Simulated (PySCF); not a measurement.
**Identify the compound**

The spectra below were simulated for a compound C$_{6}$H$_{7}$O$_{3}$P.

1H NMR (500 MHz, computed): δ 8.04 (m, 1H), 3.76 (s, 3H), 2.41 (m, 3H).

13C{1H} NMR (computed): δ 197.9 (C), 166.5 (C), 158.1 (CH), 143.4 (C), 48.9 (CH3), 12.6 (CH3).

Gas phase, one averaged value for each set of equivalent atoms, single conformer, non-relativistic. Shielding tensors at HF/pcSseg-1 (GIAO); geometry: PBE0-D3(BJ)/def2-SVP; PySCF 2.14.

Scale: 1H and 13C against TMS (reference shieldings calculated alike).

Q: Deduce the structure.

A: 
6 carbon signals for 6 carbons: no two carbons are equivalent. Carbon types of the structure: 3 × C, 1 × CH, 2 × CH3, which accounts for all hydrogens. δC 197.9: substituted aromatic carbon next to the ring oxygen. δC 166.5: ester carbonyl carbon; lone-pair donation from the attached heteroatom keeps it upfield of a ketone carbonyl. δC 158.1: aromatic CH next to the ring oxygen. δC 143.4: substituted aromatic carbon. δC 12.6: methyl carbon on an aromatic ring; aliphatic region, no heteroatom directly attached. δH 8.04: hydrogen on an aromatic CH next to the ring oxygen; the ring current deshields protons in the ring plane. δH 2.41: hydrogen on a methyl carbon on an aromatic ring; benzylic-type position, deshielded by the ring.

The compound is SMILES COC(=O)c1occ(C)p1.

This is the structure that produced the data.

Splittings by 31P in the carbon and heteronuclear signals aren't shown, as no couplings were computed. Shifts are as computed. Against solution values, carbons near 30 ppm lie about -0 ppm off and those near 130 ppm about +7 ppm. Of 1313 compounds with measured shifts, 239 miss one by over three times the rms of a fit or turn the order of signals round; such compounds aren't used in these exercises. Multiplicities follow the n + 1 count of equivalent neighbours, as no J values were calculated; m marks all less simple cases, F and P coupling included.

The HF/pcSseg-1 NMR shielding run behind this (17 atoms in its input) took 18 s of wall time on one thread of Arm Neoverse V2, with a peak memory of 1.2 GiB. The host was shared with other jobs.
